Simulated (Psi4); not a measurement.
C4H5, charge +1, singlet, at a GFN2-xTB geometry (a state made from the parent by changing its charge); HF/pcseg-1 in Psi4.

The Psi4 input:
```
memory 2 GB

molecule mol {
1 1
  C    -1.728995    0.636489   -0.054494
  C    -0.576655    0.187998    0.185136
  C     0.669524   -0.300407    0.472681
  C     1.591701   -0.520324   -0.499252
  H    -2.595569    0.016892   -0.270787
  H    -1.984917    1.692840   -0.070609
  H     0.893417   -0.506518    1.515307
  H     1.381736   -0.319412   -1.540836
  H     2.571881   -0.906340   -0.257496
}

set basis pcseg-1
set reference rhf

energy('scf')
print_variables()
```

The log (banner, timings and long lists left out):

```
   => Loading Basis Set <=

    Name: PCSEG-1
    Role: ORBITAL
    Keyword: BASIS

         ---------------------------------------------------------
                                   SCF
               by Justin Turney, Rob Parrish, Andy Simmonett
                          and Daniel G. A. Smith
                              RHF Reference
         ---------------------------------------------------------

  ==> Geometry <==

    Molecular point group: c1
    Full point group: C1

    Geometry (in Angstrom), charge = 1, multiplicity = 1:

       Center              X                  Y                   Z               Mass
    ------------   -----------------  -----------------  -----------------  -----------------
         C           -1.724008751594     0.636067468925    -0.066174903176    12.000000000000
         C           -0.571668751594     0.187576468925     0.173455096824    12.000000000000
         C            0.674510248406    -0.300828531075     0.461000096824    12.000000000000
         C            1.596687248406    -0.520745531075    -0.510932903176    12.000000000000
         H           -2.590582751594     0.016470468925    -0.282467903176     1.007825032230
         H           -1.979930751594     1.692418468925    -0.082289903176     1.007825032230
         H            0.898403248406    -0.506939531075     1.503626096824     1.007825032230
         H            1.386722248406    -0.319833531075    -1.552516903176     1.007825032230
         H            2.576867248406    -0.906761531075    -0.269176903176     1.007825032230

  Running in c1 symmetry.

  Rotational constants: A =      1.37474  B =      0.15350  C =      0.14186 [cm^-1]
  Rotational constants: A =  41213.76662  B =   4601.91252  C =   4252.78819 [MHz]
  Nuclear repulsion =   97.140778385374787

  Charge       = 1
  Multiplicity = 1
  Electrons    = 28
  Nalpha       = 14
  Nbeta        = 14

  ==> Algorithm <==

  SCF Algorithm Type is DF.
  DIIS enabled.
  MOM disabled.
  Fractional occupation disabled.
  Guess Type is SAD.
  Energy threshold   = 1.00e-06
  Density threshold  = 1.00e-06
  Integral threshold = 1.00e-12

  ==> Primary Basis <==

  Basis Set: PCSEG-1
    Blend: PCSEG-1
    Number of shells: 39
    Number of basis functions: 81
    Number of Cartesian functions: 85
    Spherical Harmonics?: true
    Max angular momentum: 2

   => Loading Basis Set <=

    Name: (PCSEG-1 AUX)
    Role: JKFIT
    Keyword: DF_BASIS_SCF

  ==> Integral Setup <==

  SCF_SUBTYPE=INCORE selected. In-core MEM_DF algorithm will be used.
  Using in-core AOs.

  ==> MemDFJK: Density-Fitted J/K Matrices <==

    J tasked:                   Yes
    K tasked:                   Yes
    wK tasked:                   No
    Algorithm:                 Core
    Schwarz Cutoff:           1E-12
    Mask sparsity (%):       2.5911
    Fitting Condition:        1E-10

   => Auxiliary Basis Set <=

  Basis Set: (PCSEG-1 AUX)
    Blend: DEF2-UNIVERSAL-JKFIT
    Number of shells: 130
    Number of basis functions: 390
    Number of Cartesian functions: 456
    Spherical Harmonics?: true
    Max angular momentum: 4

  Minimum eigenvalue in the overlap matrix is 6.1664517639E-04.
  Reciprocal condition number of the overlap matrix is 1.1934361740E-04.
    Using symmetric orthogonalization.

  ==> Pre-Iterations <==

  SCF Guess: Superposition of Atomic Densities via on-the-fly atomic UHF (no occupation information).

   -------------------------
    Irrep   Nso     Nmo
   -------------------------
     A         81      81
   -------------------------
    Total      81      81
   -------------------------

  ==> Iterations <==

                           Total Energy        Delta E     RMS |[F,P]|

   @DF-RHF iter SAD:  -153.31775883616803   -1.53318e+02   0.00000e+00
   @DF-RHF iter   1:  -153.90836122846125   -5.90602e-01   3.63287e-03 ADIIS/DIIS
   @DF-RHF iter   2:  -153.97610760942001   -6.77464e-02   1.30647e-03 ADIIS/DIIS
   @DF-RHF iter   3:  -153.98482138013492   -8.71377e-03   5.30241e-04 ADIIS/DIIS
   @DF-RHF iter   4:  -153.98721368468367   -2.39230e-03   2.47126e-04 ADIIS/DIIS
   @DF-RHF iter   5:  -153.98761670450097   -4.03020e-04   8.17031e-05 DIIS
   @DF-RHF iter   6:  -153.98770871179394   -9.20073e-05   2.84179e-05 DIIS
   @DF-RHF iter   7:  -153.98771538377233   -6.67198e-06   8.36390e-06 DIIS
   @DF-RHF iter   8:  -153.98771580817103   -4.24399e-07   1.85674e-06 DIIS
   @DF-RHF iter   9:  -153.98771582957411   -2.14031e-08   3.99478e-07 DIIS
  Energy and wave function converged.

  ==> Post-Iterations <==

    Orbital Energies [Eh]
    ---------------------

    Doubly Occupied:

       1A    -11.541682     2A    -11.524357     3A    -11.471560
       4A    -11.467724     5A     -1.357981     6A     -1.273593
       7A     -1.110339     8A     -0.956906     9A     -0.906979
      10A     -0.868786    11A     -0.832641    12A     -0.785146
      13A     -0.644458    14A     -0.641190

    Virtual:

      15A     -0.203097    16A     -0.064009    17A     -0.019052
      18A     -0.005795    19A      0.018388    20A      0.023408
      21A      0.064880    22A      0.073334    23A      0.184503
      24A      0.192207    25A      0.232559    26A      0.342191
      27A      0.402837    28A      0.407037    29A      0.464053
      30A      0.486815    31A      0.504928    32A      0.536265
      33A      0.553128    34A      0.560663    35A      0.616711
      36A      0.631724    37A      0.636012    38A      0.668530
      39A      0.682449    40A      0.709223    41A      0.744373
      42A      0.914576    43A      0.994539    44A      1.022623
      45A      1.088339    46A      1.161091    47A      1.333819
      48A      1.393244    49A      1.403797    50A      1.528576
      51A      1.557274    52A      1.665129    53A      1.733593
      54A      1.791093    55A      1.825592    56A      1.898976
      57A      1.900027    58A      1.984688    59A      1.996430
      60A      2.024307    61A      2.051267    62A      2.145827
      63A      2.179319    64A      2.282077    65A      2.324158
      66A      2.386146    67A      2.479952    68A      2.504587
      69A      2.523514    70A      2.632814    71A      2.671548
      72A      2.807318    73A      2.815442    74A      2.887469
      75A      3.102621    76A      3.208865    77A      3.264362
      78A      3.345406    79A      3.507376    80A      3.587348
      81A      3.705716

    Final Occupation by Irrep:
              A
    DOCC [    14 ]
    NA   [    14 ]
    NB   [    14 ]

  @DF-RHF Final Energy:  -153.98771582957411

   => Energetics <=

    Nuclear Repulsion Energy =             97.1407783853747873
    One-Electron Energy =                -391.4903355331464354
    Two-Electron Energy =                 140.3618413181975200
    Total Energy =                       -153.9877158295741140

Computation Completed

Properties will be evaluated at   0.000000,   0.000000,   0.000000 [a0]

Properties computed using the SCF density matrix

 Multipole Moments:

 ------------------------------------------------------------------------------------
     Multipole            Electronic (a.u.)      Nuclear  (a.u.)        Total (a.u.)
 ------------------------------------------------------------------------------------

 L = 1.  Multiply by 2.5417464519 to convert [e a0] to [Debye]
 Dipole X            :         -0.1878452            0.2732529            0.0854077
 Dipole Y            :          0.0393715           -0.0231045            0.0162669
 Dipole Z            :          0.2433971           -0.6401281           -0.3967310
 Magnitude           :                                                    0.4061460

 ------------------------------------------------------------------------------------

  Variable Map:
  ----------------------------------------------------------------------------
  "CURRENT ENERGY"           =>    -153.987715829574
  "CURRENT REFERENCE ENERGY" =>    -153.987715829574
  "DD SOLVATION ENERGY"      =>       0.000000000000
  "HF KINETIC ENERGY"        =>     154.227392459261
  "HF POTENTIAL ENERGY"      =>    -308.215108288835
  "HF TOTAL ENERGY"          =>    -153.987715829574
  "HF VIRIAL RATIO"          =>       1.998445952915
  "NUCLEAR REPULSION ENERGY" =>      97.140778385375
  "ONE-ELECTRON ENERGY"      =>    -391.490335533146
  "PCM POLARIZATION ENERGY"  =>       0.000000000000
  "PE ENERGY"                =>       0.000000000000
  "SCF ITERATION ENERGY"     =>    -153.987715829574
  "SCF ITERATIONS"           =>       9.000000000000
  "SCF TOTAL ENERGY"         =>    -153.987715829574
  "TWO-ELECTRON ENERGY"      =>     140.361841318198

  Array Variable Map:
  ----------------------------------------------------------------------------
  "CURRENT DIPOLE"           =>       0.085407707492 ... -0.396730986848 1 by 3
  "SCF DIPOLE"               =>       0.085407707492 ... -0.396730986848 1 by 3
  "SCF TOTAL ENERGIES"       =>    -153.317758836168 ... -153.987715829574 1 by 10
```
